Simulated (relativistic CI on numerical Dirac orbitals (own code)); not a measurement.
What each ingredient does to the levels of Lv49+

Base calculation: Dirac-Coulomb-Breit CI, KLI orbitals optimised for each configuration, model QED (radiative potential, 1s self-energy scaled to tabulated hydrogen-like ionisation energies up to Z = 110 and extrapolated), unscaled Slater integrals.

CI space (outside the closed core [Kr] 4d10): 4f14 5s2 5p5, 4f14 5s2 5p4 5d, 4f14 5s 5p6, 4f14 5s2 5p4 5f, 4f14 5s 5p5 5d, 4f14 5s2 5p4 5g, 4f14 5s 5p5 5f, 4f14 5s2 5p3 5d 5f, 4f14 5s2 5p4 6s, 4f14 5s 5p5 5g, 4f13 5s2 5p6, 4f14 5s 5p4 5d2. Double excitations out of closed p, d and f shells are left out; levels of such configurations are missing from the list, as are those of other unlisted configurations, and high levels can miss mixing partners.

The lowest level and the first level of each name with at least 55 % of one term (blank where a level has no safe partner in the second run):

| Level | Base (eV) | Shift (eV) |
| --- | --- | --- |
| 4f14 5s2 5p5 2P°_3/2 | 0.000 | 0.000 |
| 4f14 5s2 5p4 5d 2D_3/2 | 189.156 | +0.676 |
| 4f14 5s2 5p4 5d 4F_9/2 | 230.445 | +0.591 |
| 4f14 5s2 5p4 5d 2P_1/2 | 235.106 | +0.597 |
| 4f14 5s2 5p4 5d 2D_5/2 | 243.142 | +0.591 |
| 4f14 5s2 5p5 2P°_1/2 | 336.324 | +0.109 |
| 4f14 5s 5p6 2S_1/2 | 462.871 | +1.955 |
| 4f14 5s2 5p4 5f 4D°_1/2 | 467.040 | +0.731 |
| 4f14 5s2 5p4 5f 4G°_11/2 | 480.105 | +0.676 |
| 4f14 5s2 5p4 5f 2F°_7/2 | 488.078 | +0.682 |
| 4f14 5s2 5p4 5d 4D_1/2 | 507.508 | +0.792 |
| 4f14 5s2 5p4 5d 2G_7/2 | 516.088 | +0.786 |
| 4f14 5s2 5p4 5d 2G_9/2 | 568.658 | +0.700 |
| 4f14 5s2 5p4 6s 4P_5/2 | 584.298 | -0.622 |

At this charge energies of transitions that change n are usually good to better than 1 %, and those within a shell (Δn = 0) to a few per cent.

Task: One thing was changed in a second run, which moved the levels as shown. Which?
A. non-relativistic limit
B. QED terms removed
C. Breit term removed
D. configuration mixing switched off

Result: B. QED terms removed. QED shifts follow the density of s (and p1/2) electrons at the nucleus, so configurations move by their count of such electrons; where none moves, the smaller shifts of p3/2 electrons and of j = l + 1/2 against j = l − 1/2 set the pattern.

LS names give the leading component of a level, which can be under half, so a name can repeat, a term be missing and a line seem to break the LS rules.

Run times: of two timed runs behind this, the shorter took 0.65 s of wall time and the longer 0.77 s, on one thread of Intel Xeon 6975P-C (Granite Rapids). The hosts were shared with other jobs.
